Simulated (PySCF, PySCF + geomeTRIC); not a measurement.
This quartet is an excited state, 0.78 eV above the relaxed sextet at the level B3LYP-D3(BJ)/def2-TZVP // TPSS-D3(BJ)/def2-SVP (PySCF).

Method: TPSS-D3(BJ)/def2-SVP run with PySCF + geomeTRIC. fastk is a local helper that only speeds up exchange builds. No frequencies were computed at this level.

```python
import json, numpy as np
from pyscf import gto, dft
from fastk import lowrank_exchange
atoms = """
Fe     0.113734    -0.185456     0.251960
F      1.762395    -0.039703    -0.030956
F     -0.451639     0.871324    -1.088543
F     -1.394916    -0.590750     0.866958
"""
def scf(charge, spin, dm0=None):
    mol = gto.M(atom=atoms, basis='def2-svp', ecp={}, charge=charge, spin=spin, verbose=3, max_memory=5040)
    mf = dft.KS(mol, xc='tpss').density_fit(auxbasis="def2-universal-jkfit")
    mf.disp = 'd3bj'
    mf.grids.level = 3
    mf.conv_tol = 1e-8
    mf.max_cycle = 120
    mf.level_shift = 0.25
    mf.kernel(dm0)
    if not mf.converged:
        mf = mf.newton().run(mf.mo_coeff, mf.mo_occ).undo_soscf()
    return mf
mf = scf(0, 3)
lowrank_exchange(mf)  # same exchange matrices as the stock routine, built faster for response steps
mo, _, stable, _ = mf.stability(return_status=True)
if not stable:
    mf.kernel(mf.make_rdm1(mo, mf.mo_occ))
del mf.get_jk
from pyscf.geomopt.geometric_solver import kernel as optimize
path = []
done, mol = optimize(mf, maxsteps=120, assert_convergence=False, callback=lambda env: path.append((env["energy"], bool(env["g_scanner"].converged))))
res = dict(converged=bool(done and path[-1][1]), energy=path[-1][0], path=[e for e, c in path], xyz=mol.atom_coords(unit="Angstrom").tolist(), nao=mol.nao)
json.dump(res, open("result.json", "w"))
```

Output:

```
SCF not converged.
converged SCF energy = -1562.96058193247  <S^2> = 3.7750844  2S+1 = 4.0125226
<class 'pyscf.df.df_jk.DFUKS'> wavefunction has an internal instability
SCF not converged.
Geometry optimization cycle 1
converged SCF energy = -1562.96299184182  <S^2> = 3.77072  2S+1 = 4.0103466
cycle 1: E = -1562.96299184  dE = -1562.96  norm(grad) = 0.0724475
Geometry optimization cycle 2
converged SCF energy = -1562.9694032859  <S^2> = 3.7668349  2S+1 = 4.0084086
cycle 2: E = -1562.96940329  dE = -0.00641144  norm(grad) = 0.029163
Geometry optimization cycle 3
converged SCF energy = -1562.97092476038  <S^2> = 3.7652064  2S+1 = 4.007596
cycle 3: E = -1562.97092476  dE = -0.00152147  norm(grad) = 0.0131379
Geometry optimization cycle 4
converged SCF energy = -1562.97135104544  <S^2> = 3.7659848  2S+1 = 4.0079844
cycle 4: E = -1562.97135105  dE = -0.000426285  norm(grad) = 0.00521082
Geometry optimization cycle 5
converged SCF energy = -1562.97152311179  <S^2> = 3.7667293  2S+1 = 4.0083559
cycle 5: E = -1562.97152311  dE = -0.000172066  norm(grad) = 0.00101386
Geometry optimization cycle 6
converged SCF energy = -1562.97152863148  <S^2> = 3.7667598  2S+1 = 4.0083712
cycle 6: E = -1562.97152863  dE = -5.51969e-06  norm(grad) = 0.000618649
Geometry optimization cycle 7
converged SCF energy = -1562.97152320657  <S^2> = 3.7667622  2S+1 = 4.0083723
cycle 7: E = -1562.97152321  dE = 5.42491e-06  norm(grad) = 0.00182758
Geometry optimization cycle 8
converged SCF energy = -1562.97151691229  <S^2> = 3.7666851  2S+1 = 4.0083339
cycle 8: E = -1562.97151691  dE = 6.29428e-06  norm(grad) = 0.00246318
Geometry optimization cycle 9
converged SCF energy = -1562.97152461778  <S^2> = 3.7667028  2S+1 = 4.0083427
cycle 9: E = -1562.97152462  dE = -7.70549e-06  norm(grad) = 0.00182674
Geometry optimization cycle 10
converged SCF energy = -1562.97153321353  <S^2> = 3.7667371  2S+1 = 4.0083598
cycle 10: E = -1562.97153321  dE = -8.59575e-06  norm(grad) = 0.00104973
Geometry optimization cycle 11
converged SCF energy = -1562.97154343241  <S^2> = 3.7666114  2S+1 = 4.0082971
cycle 11: E = -1562.97154343  dE = -1.02189e-05  norm(grad) = 0.000884569
Geometry optimization cycle 12
converged SCF energy = -1562.97154576348  <S^2> = 3.766637  2S+1 = 4.0083099
cycle 12: E = -1562.97154576  dE = -2.33107e-06  norm(grad) = 0.000638824
Geometry optimization cycle 13
converged SCF energy = -1562.97154656585  <S^2> = 3.7666627  2S+1 = 4.0083227
cycle 13: E = -1562.97154657  dE = -8.02369e-07  norm(grad) = 0.000473252
Geometry optimization cycle 14
converged SCF energy = -1562.97154532105  <S^2> = 3.7666418  2S+1 = 4.0083123
cycle 14: E = -1562.97154532  dE = 1.2448e-06  norm(grad) = 0.000464515
Geometry optimization cycle 15
converged SCF energy = -1562.97154617523  <S^2> = 3.7666513  2S+1 = 4.008317
cycle 15: E = -1562.97154618  dE = -8.54179e-07  norm(grad) = 0.000444716
<class 'geometric.internal.Distance'> : 3
<class 'geometric.internal.Angle'> : 1
<class 'geometric.internal.LinearAngle'> : 2
<class 'geometric.internal.OutOfPlane'> : 1
<class 'geometric.internal.TranslationX'> : 1
<class 'geometric.internal.TranslationY'> : 1
<class 'geometric.internal.TranslationZ'> : 1
<class 'geometric.internal.RotationA'> : 1
<class 'geometric.internal.RotationB'> : 1
<class 'geometric.internal.RotationC'> : 1
Step    0 : Gradient = 3.622e-02/5.651e-02 (rms/max) Energy = -1562.9629918418
Step    1 : Displace = 5.262e-02/6.915e-02 (rms/max) Trust = 1.000e-01 (=) Grad = 1.458e-02/2.442e-02 (rms/max) E (change) = -1562.9694032859 (-6.411e-03) Quality = 1.363
Step    2 : Displace = 3.565e-02/5.153e-02 (rms/max) Trust = 1.414e-01 (+) Grad = 6.569e-03/1.041e-02 (rms/max) E (change) = -1562.9709247604 (-1.521e-03) Quality = 0.978
Step    3 : Displace = 1.960e-02/2.507e-02 (rms/max) Trust = 2.000e-01 (+) Grad = 2.605e-03/3.417e-03 (rms/max) E (change) = -1562.9713510454 (-4.263e-04) Quality = 1.488
Step    4 : Displace = 2.247e-02/2.748e-02 (rms/max) Trust = 2.828e-01 (+) Grad = 5.069e-04/7.258e-04 (rms/max) E (change) = -1562.9715231118 (-1.721e-04) Quality = 1.144
Step    5 : Displace = 3.766e-03/4.715e-03 (rms/max) Trust = 3.000e-01 (+) Grad = 3.093e-04/5.330e-04 (rms/max) E (change) = -1562.9715286315 (-5.520e-06) Quality = 0.566
Step    6 : Displace = 6.622e-03/8.526e-03 (rms/max) Trust = 3.000e-01 (=) Grad = 9.138e-04/1.085e-03 (rms/max) E (change) = -1562.9715232066 (+5.425e-06) Quality = -0.229
Step    7 : Displace = 3.296e-03/4.401e-03 (rms/max) Trust = 3.311e-03 (-) Grad = 1.232e-03/1.520e-03 (rms/max) E (change) = -1562.9715169123 (+6.294e-06) Quality = -0.179
Step    8 : Displace = 1.422e-03/1.837e-03 (rms/max) Trust = 1.648e-03 (-) Grad = 9.134e-04/1.129e-03 (rms/max) E (change) = -1562.9715246178 (-7.705e-06) Quality = 0.969
Step    9 : Displace = 2.301e-03/2.979e-03 (rms/max) Trust = 2.330e-03 (+) Grad = 5.249e-04/6.116e-04 (rms/max) E (change) = -1562.9715332135 (-8.596e-06) Quality = 0.769
Step   10 : Displace = 2.990e-03/3.387e-03 (rms/max) Trust = 3.296e-03 (+) Grad = 4.423e-04/5.840e-04 (rms/max) E (change) = -1562.9715434324 (-1.022e-05) Quality = 0.076
Step   11 : Displace = 1.482e-03/2.036e-03 (rms/max) Trust = 1.495e-03 (-) Grad = 2.311e-04/3.271e-04 (rms/max) E (change) = -1562.9715457635 (-2.331e-06) Quality = 0.475
Step   12 : Displace = 1.419e-03/1.931e-03 (rms/max) Trust = 1.495e-03 (=) Grad = 8.912e-05/1.258e-04 (rms/max) E (change) = -1562.9715465658 (-8.024e-07) Quality = 0.757
Step   13 : Displace = 1.009e-03/1.221e-03 (rms/max) Trust = 2.114e-03 (+) Grad = 6.500e-05/1.005e-04 (rms/max) E (change) = -1562.9715453211 (+1.245e-06) Quality = -4.210
Step   14 : Displace = 5.118e-04/6.278e-04 (rms/max) Trust = 5.043e-04 (x) Grad = 4.372e-05/5.201e-05 (rms/max) E (change) = -1562.9715461752 (+3.906e-07) Quality = -2.084
Converged! =D
```

Cost: roughly 16 core-minutes.
